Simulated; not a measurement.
C₂H₄BrCu⁺, that is Cu(C2H4)Br with one electron fewer. The state is a doublet with charge 1. Geometry PBE0-D4/def2-SVP, that of the neutral singlet; atoms count from 1.

```csv
atom,x (Å),y (Å),z (Å)
Cu1,-0.2571,1.0317,-0.6050
C2,-0.0163,-0.9693,-0.2007
C3,0.3166,-0.2367,0.9072
H4,-1.0161,-1.4009,-0.3185
H5,0.7470,-1.3082,-0.9095
H6,1.3566,0.0337,1.1197
H7,-0.4065,-0.0591,1.7106
Br8,-0.7242,2.9088,-1.7039
```

(1) Estimate the Mulliken populations from the PBE0/def2-TZVP orbitals of the program.

(2) Where does the spin sit?

(3) And the Mayer bond orders between bonded heavy atoms (over 0.3)?

Answers

(1) 
```json
{"atom": "Cu1", "charge (e)": "0.32", "spin (α − β)": "0.19", "d electrons": "9.68"}
{"atom": "C2", "charge (e)": "-0.19", "spin (α − β)": "0.00", "d electrons": "–"}
{"atom": "C3", "charge (e)": "-0.19", "spin (α − β)": "0.00", "d electrons": "–"}
{"atom": "H4", "charge (e)": "0.21", "spin (α − β)": "0.00", "d electrons": "–"}
{"atom": "H5", "charge (e)": "0.21", "spin (α − β)": "0.00", "d electrons": "–"}
{"atom": "H6", "charge (e)": "0.21", "spin (α − β)": "0.00", "d electrons": "–"}
{"atom": "H7", "charge (e)": "0.21", "spin (α − β)": "0.00", "d electrons": "–"}
{"atom": "Br8", "charge (e)": "0.22", "spin (α − β)": "0.82", "d electrons": "–"}
```
Mulliken values and Mayer orders depend strongly on the basis.

(2) Summed by element: Cu 0.19, C -0.01, H 0.00, Br 0.82, of 1 unpaired in all. Largest on single atoms: Br8 0.82, Cu1 0.19, C2 0.00.

(3) Cu1–C2 0.47 (2.06 Å); Cu1–C3 0.47 (2.06 Å); Cu1–Br8 1.05 (2.22 Å); C2–C3 1.48 (1.37 Å).
